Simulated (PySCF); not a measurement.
## Computed vibrations of Nd(CH3)3

Nd(CH3)3 (singlet in the valence; each metal's 4f electrons, 3 of them, lie in its core potential, out of spins and levels). PySCF 2.14.0, RKS PBE0, Nd lcecp-1-SVP with ECP49, C def2-SVP, H def2-SVP; non-relativistic Hamiltonian with scalar-relativistic core potentials where named; density fitting; no spin-orbit coupling. Central differences of gradients.

```xyz
13

Nd    0.0000    0.0000   -0.2337
C     2.2312    0.0030    0.7002
H     3.0306    0.2652   -0.0213
H     2.3052    0.7355    1.5273
H     2.4963   -0.9851    1.1242
C    -1.1182    1.9308    0.7002
H    -1.7450    2.4919   -0.0213
H    -1.7896    1.6286    1.5273
H    -0.3950    2.6544    1.1242
C    -1.1130   -1.9338    0.7002
H    -1.2856   -2.7571   -0.0213
H    -0.5156   -2.3641    1.5273
H    -2.1012   -1.6693    1.1242
```

Run from Python with OMP_NUM_THREADS=2. Where DIIS fails, smearing, a level shift and second-order steps follow.
It took 2.8 min on 2 threads of Intel(R) Xeon(R) Platinum 8488C (Sapphire Rapids) (shared host).

(1) What are the harmonic wavenumbers and infrared intensities?

(2) Is this a minimum?

An lcecp potential fixes the number of 4f electrons, so in runs with it no electron can move into or out of that shell.

## Answers

(1) Modes are labelled in C3; negative numbers are unstable modes, those under 60 cm⁻¹ near the noise; a finer grid moves soft modes by up to 10 cm⁻¹.
```json
{"cm⁻¹": "55", "km/mol": "1.2", "symmetry": "a"}
{"cm⁻¹": "61", "km/mol": "0.1", "symmetry": "e"}
{"cm⁻¹": "61", "km/mol": "0.1", "symmetry": "e"}
{"cm⁻¹": "85", "km/mol": "4.8", "symmetry": "a"}
{"cm⁻¹": "103", "km/mol": "0.6", "symmetry": "e"}
{"cm⁻¹": "103", "km/mol": "0.6", "symmetry": "e"}
{"cm⁻¹": "326", "km/mol": "8.5", "symmetry": "e"}
{"cm⁻¹": "326", "km/mol": "8.5", "symmetry": "e"}
{"cm⁻¹": "327", "km/mol": "0.6", "symmetry": "a"}
{"cm⁻¹": "392", "km/mol": "18.2", "symmetry": "a"}
{"cm⁻¹": "394", "km/mol": "74.6", "symmetry": "e"}
{"cm⁻¹": "394", "km/mol": "74.6", "symmetry": "e"}
{"cm⁻¹": "435", "km/mol": "46.9", "symmetry": "a"}
{"cm⁻¹": "458", "km/mol": "73.1", "symmetry": "e"}
{"cm⁻¹": "458", "km/mol": "73.1", "symmetry": "e"}
{"cm⁻¹": "1121", "km/mol": "6.2", "symmetry": "e"}
{"cm⁻¹": "1121", "km/mol": "6.2", "symmetry": "e"}
{"cm⁻¹": "1125", "km/mol": "3.2", "symmetry": "a"}
{"cm⁻¹": "1398", "km/mol": "2.1", "symmetry": "a"}
{"cm⁻¹": "1401", "km/mol": "3.5", "symmetry": "e"}
{"cm⁻¹": "1401", "km/mol": "3.5", "symmetry": "e"}
{"cm⁻¹": "1408", "km/mol": "0.3", "symmetry": "e"}
{"cm⁻¹": "1408", "km/mol": "0.3", "symmetry": "e"}
{"cm⁻¹": "1409", "km/mol": "4.6", "symmetry": "a"}
{"cm⁻¹": "2994", "km/mol": "13.8", "symmetry": "e"}
{"cm⁻¹": "2994", "km/mol": "13.8", "symmetry": "e"}
{"cm⁻¹": "2996", "km/mol": "0.3", "symmetry": "a"}
{"cm⁻¹": "3089", "km/mol": "7.8", "symmetry": "e"}
{"cm⁻¹": "3089", "km/mol": "7.8", "symmetry": "e"}
{"cm⁻¹": "3091", "km/mol": "54.9", "symmetry": "a"}
{"cm⁻¹": "3098", "km/mol": "3.2", "symmetry": "a"}
{"cm⁻¹": "3101", "km/mol": "18.6", "symmetry": "e"}
{"cm⁻¹": "3101", "km/mol": "18.6", "symmetry": "e"}
```

(2) Yes, within the noise of the softest modes. Ideal gas at 298.15 K and 1 bar: S = 430.2 J/(mol K), Cp = 144.5 J/(mol K), H − H(0 K) = 30.1 kJ/mol (rigid rotor, harmonic modes, spin degeneracy alone, that of the 4f electrons in the core included; the modes under 60 cm⁻¹ make these uncertain).
